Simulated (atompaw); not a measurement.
**Scattering properties, PAW (atompaw) potential for francium (Fr)**

atompaw 4.2.0.5 input, output lines left out:

```
Fr 87
GGA-PBE scalarrelativistic loggrid 2001 logderivrange -4 5 226
7 7 5 4 0 0
7 0 1
7 1 0
0 0 0
c
c
c
c
c
v
v
c
c
c
c
v
v
c
c
c
c
2
3.00 2.45 2.20 1.85
n
n
y
0.45
y
1
n
custom polynom vanderbiltortho besselshape
3 1 troulliermartins
2.40
3.00
2.60
3.00
3.00
3.00
```

The phase is arctan(r·u′/u) with u = r·R(r), unwrapped; energies in Ry, scanned from -4 to 5 Ry. A pole is an energy at which the radial function vanishes at the test radius. The pseudo phase is shifted by a multiple of π to meet the all-electron one at the reference energy, and phase errors are pseudo minus all-electron; the curves can meet again beyond the range given. Levels narrower than the energy grid can be missing from the lists of poles. Where the grid stepped over a known ghost or core level, its pole and its step of π were put in at the level’s energy.

A narrow feature of the pseudo curve, probably an extra level, lies near 0.20 Ry in the p channel; the grid steps over it, so the window and error are not given (n/a).

Question: For each channel, where are the poles, and over which energies does the pseudopotential scatter like the atom?

Answer:

| channel | radius (bohr) | reference energy (Ry) | poles, all-electron | poles, pseudo | unbroken range about the reference energy with phases within 0.05 rad | phase error 1 Ry above the reference energy (rad) |
| --- | --- | --- | --- | --- | --- | --- |
| s | 3.00 | -0.16 | -1.88, 3.96 | -3.54, -1.88, 3.67 | -3.5 to 4.9 | -0.013 |
| p | 3.00 | -0.04 | -0.30 | -0.30 | n/a | n/a |
| d | 3.00 | 0.45 | 1.87 | 1.87, 4.00 | below 3.3 | -0.000 |

Note: ghost state, extra bound levels that the all-electron valence spectrum of the same l lacks: s at -48.1 eV. A true bound ghost makes a file unfit for plane-wave use.

Phases in the s channel:

```csv
E (Ry),all-electron,pseudo
-4.00,1.367,4.508
-3.52,1.339,1.345
-3.04,1.288,1.288
-2.56,1.118,1.118
-2.08,-1.324,-1.324
-1.60,-1.681,-1.681
-1.12,-1.771,-1.771
-0.64,-1.848,-1.848
-0.16,-1.956,-1.956
0.32,-2.171,-2.172
0.80,-2.792,-2.803
1.28,-3.892,-3.913
1.76,-4.345,-4.360
2.24,-4.513,-4.527
2.72,-4.599,-4.613
3.20,-4.654,-4.670
3.68,-4.693,-4.713
4.16,-4.725,-4.752
4.64,-4.755,-4.793
```

Cost: the atompaw run behind this took 81 s of wall time on one thread (processor not recorded).
